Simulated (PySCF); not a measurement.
## A single-point calculation

[Tl(NC)4]− (singlet). PySCF 2.14.0, RKS CAM-B3LYP, Tl def2-SVP with ECP60, N def2-SVP, C def2-SVP; non-relativistic Hamiltonian with scalar-relativistic core potentials where named; density fitting; no spin-orbit coupling. Purpose: level CAM-B3LYP.

```python
mol = gto.M(atom='''
Tl     0.00000    -0.00000     0.00000
N      1.24059     1.24059     1.24059
C      1.92002     1.92002     1.92002
N     -1.24059    -1.24059     1.24059
C     -1.92002    -1.92002     1.92002
N      1.24059    -1.24059    -1.24059
C      1.92002    -1.92002    -1.92002
N     -1.24059     1.24059    -1.24059
C     -1.92002     1.92002    -1.92002''',
    basis={'Tl': 'def2-SVP', 'N': 'def2-SVP', 'C': 'def2-SVP'},
    ecp={'Tl': 'def2-SVP'},
    charge=-1, spin=0)
mf = dft.RKS(mol, xc='CAMB3LYP')
mf.grids.atom_grid = (75, 302)
mf = mf.density_fit()  # fitting sets: Tl def2-universal-JKFIT, N def2-universal-JKFIT, C def2-universal-JKFIT
mf.conv_tol = 1e-08; mf.max_cycle = 55
mf.kernel(dm0)  # dm0: converged density of the relaxed state
mf.nuc_grad_method().kernel()
```

Run from Python with OMP_NUM_THREADS=4; the lines above give its settings. Where DIIS fails, smearing, a level shift and second-order steps follow.
It took 20 s on 4 threads of Intel(R) Xeon(R) Processor @ 2.50GHz (Skylake/Cascade Lake), with other jobs on the host, from an already converged density.

Problem. Where do the frontier levels lie, over both spins?

Solution. HOMO -6.60 eV, LUMO 2.30 eV. 

Problem. What does the SCF print?

Solution. 
```
init E= -543.38331575552
cycle= 1 E= -543.385074004047  delta_E= -0.00176  |g|= 0.0393  |ddm|= 0.216
cycle= 2 E= -543.384864516232  delta_E= 0.000209  |g|= 0.0533  |ddm|= 0.068
cycle= 3 E= -543.385430560402  delta_E= -0.000566  |g|= 0.0107  |ddm|= 0.0368
cycle= 4 E= -543.385459839214  delta_E= -2.93e-05  |g|= 0.0017  |ddm|= 0.0125
cycle= 5 E= -543.385461493389  delta_E= -1.65e-06  |g|= 0.000199  |ddm|= 0.00507
cycle= 6 E= -543.385461519234  delta_E= -2.58e-08  |g|= 4.05e-05  |ddm|= 0.00064
cycle= 7 E= -543.385461520306  delta_E= -1.07e-09  |g|= 1.14e-05  |ddm|= 0.000146
Extra cycle  E= -543.385461520296  delta_E= 9.78e-12  |g|= 1.51e-05  |ddm|= 2.91e-05
converged SCF energy = -543.385461520296
```

Problem. What are the Mulliken charges and spins?

Solution. 
```
atom  charge (e)  spin (e)
 Tl1       0.861     0.000
  N2      -0.197     0.000
  C3      -0.268     0.000
  N4      -0.197     0.000
  C5      -0.268     0.000
  N6      -0.197     0.000
  C7      -0.268     0.000
  N8      -0.197     0.000
  C9      -0.268     0.000
```

Problem. What forces act on the atoms (eV/Å)?

Solution. 
```
Tl   0.00  0.00  0.00
N    0.24  0.24  0.24
C   -0.30 -0.30 -0.30
N   -0.24 -0.24  0.24
C    0.30  0.30 -0.30
N    0.24 -0.24 -0.24
C   -0.30  0.30  0.30
N   -0.24  0.24 -0.24
C    0.30 -0.30  0.30
```
Forces carry noise of the integration grid, about 0.01 to 0.03 eV/Å.

The geometry was relaxed with PBE0 (Tl def2-SVP with ECP60, N def2-SVP, C def2-SVP).
